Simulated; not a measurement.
Results of a calculation; reference values are marked as such.
Np V, configuration [Rn] 5f3. Level of theory: scalar-relativistic Kohn-Sham, PBE, spin-unpolarised, spherical densities, point nucleus (a radial shooting solver on a logarithmic mesh with Libxc functionals).

Unscreened Slater integrals over Kohn-Sham orbitals (eV).

integral,value
"F0(5f,5f)",19.397
"F2(5f,5f)",9.7175
"F4(5f,5f)",6.3470
"F6(5f,5f)",4.6571
"F0(5f,6p)",16.056
"F2(5f,6p)",7.3965
"G2(5f,6p)",5.0400
"G4(5f,6p)",3.7324
"F0(5f,6s)",18.108
"G3(5f,6s)",5.9492
"F0(5f,5d)",22.687
"F2(5f,5d)",10.720
"F4(5f,5d)",6.8791
"G1(5f,5d)",12.634
"G3(5f,5d)",7.8022
"G5(5f,5d)",5.5655
"F0(6p,6p)",14.447
"F2(6p,6p)",7.9628
"F0(6p,6s)",15.634
"G1(6p,6s)",9.8498
"F0(6p,5d)",17.507
"F2(6p,5d)",5.9846
"G1(6p,5d)",1.7808
"G3(6p,5d)",1.7098
"F0(6s,6s)",17.350
"F0(6s,5d)",20.352
"G2(6s,5d)",3.5658
"F0(5d,5d)",28.491
"F2(5d,5d)",15.114
"F4(5d,5d)",10.303

Derived for the open shells (J is the average intra-shell exchange parameter used in DFT+U). 5f: F4/F2 = 0.653, F6/F2 = 0.479, J = (286 F2 + 195 F4 + 250 F6)/6435 = 0.8051 eV.

Cost: the run behind this took 0.18 s on one thread (processor not recorded).
